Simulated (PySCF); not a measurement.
```xyz
3
charge 0 multiplicity 1, angstrom
No    0.2733    0.0000    0.0000
Cl   -0.9579    2.1959    0.0000
Cl   -0.9579   -2.1959    0.0000
```

Computed with PySCF, B3LYP, basis No Stuttgart RSC 1997 with ECP60, Cl def2-SVP (scalar-relativistic core potentials, no spin–orbit coupling, density fitting).

This geometry of NoCl2 is a stationary point at this level.

Task: What is the point group?

Result: C2v.

Task: Is it a minimum?

Result: Yes: all harmonic wavenumbers are real.

Task: List the harmonic modes with their infrared intensities.

Result: 
```json
{"symmetry": "a1", "ω (cm⁻¹)": "70", "IR (km/mol)": "9.7"}
{"symmetry": "a1", "ω (cm⁻¹)": "294", "IR (km/mol)": "12.8"}
{"symmetry": "b2", "ω (cm⁻¹)": "296", "IR (km/mol)": "64.2"}
```

Task: What are the dipole moment and the gap between the highest occupied and lowest empty levels?

Result: 6.25 D and 4.32 eV.

In C2v the vibrations span 2a1 + b2. Here b1 is antisymmetric to the molecular plane and b2 lies in it.

Stability towards spin polarisation was not tested. Other isomers or separated fragments may lie lower. No spin–orbit coupling is included, which matters more the heavier the element.

Run time: the PySCF run behind this (3 atoms in its input) took 67 s of wall time on 4 threads of Arm Neoverse V1. The host was shared with other jobs, which can slow a run.
